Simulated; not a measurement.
Species: Os3+. Configuration: [Xe] 4f14 5d5. Method: Dirac Kohn-Sham, Wu-Cohen GGA, spin-unpolarised, spherical densities, point nucleus; open shells fill j = l - 1/2 first; computed with a radial shooting solver on a logarithmic mesh with Libxc functionals.

Normalised radial functions P(r) = r R(r) (large component), r in bohr:

r           5p1/2   4f7/2    6s1/2
0.002217   0.0178  0.0000   0.0494
0.003005   0.0255  0.0000   0.0590
0.004072   0.0369  0.0000   0.0686
0.005475   0.0532  0.0000   0.0762
0.007421   0.0775  0.0000   0.0795
0.01006    0.1116  0.0001   0.0743
0.01363    0.1568  0.0003   0.0558
0.01847    0.2105  0.0009   0.0202
0.02483    0.2603  0.0026  -0.0303
0.03366    0.2849  0.0074  -0.0870
0.04562    0.2437  0.0201  -0.1224
0.06182    0.0988  0.0517  -0.0998
0.08312   -0.1346  0.1203  -0.0042
0.1126    -0.3602  0.2601   0.1268
0.1527    -0.3655  0.4992   0.1727
0.2069    -0.0213  0.8302   0.0349
0.2804     0.4582  1.1665  -0.1920
0.377      0.5647  1.3531  -0.2328
0.5109     0.0434  1.2873   0.0381
0.6925    -0.7291  0.9957   0.3562
0.9385    -1.1169  0.6216   0.3232
1.262     -0.9324  0.3124  -0.1019
1.71      -0.4872  0.1166  -0.5949
2.318     -0.1561  0.0304  -0.7550
3.141     -0.0276  0.0049  -0.5362
4.257     -0.0023  0.0004  -0.2218
5.723     -0.0001  0.0000  -0.0493
7.756     0.0000  0.0000  -0.0046

5p1/2: eigenvalue -89.866 eV, 3 radial nodes at r = 0.0708, 0.210, 0.520 bohr, <r> = 1.09 bohr, 90 % of the charge inside 1.59 bohr. 4f7/2: eigenvalue -80.963 eV, 0 radial nodes, <r> = 0.560 bohr, 90 % of the charge inside 0.915 bohr. 6s1/2 (empty): eigenvalue -30.243 eV, 5 radial nodes at r = 0.0210, 0.0839, 0.217, 0.495, 1.19 bohr, <r> = 2.46 bohr, 90 % of the charge inside 3.51 bohr.

Timing: the run behind this took 0.2 s of wall time on one thread (processor not recorded).
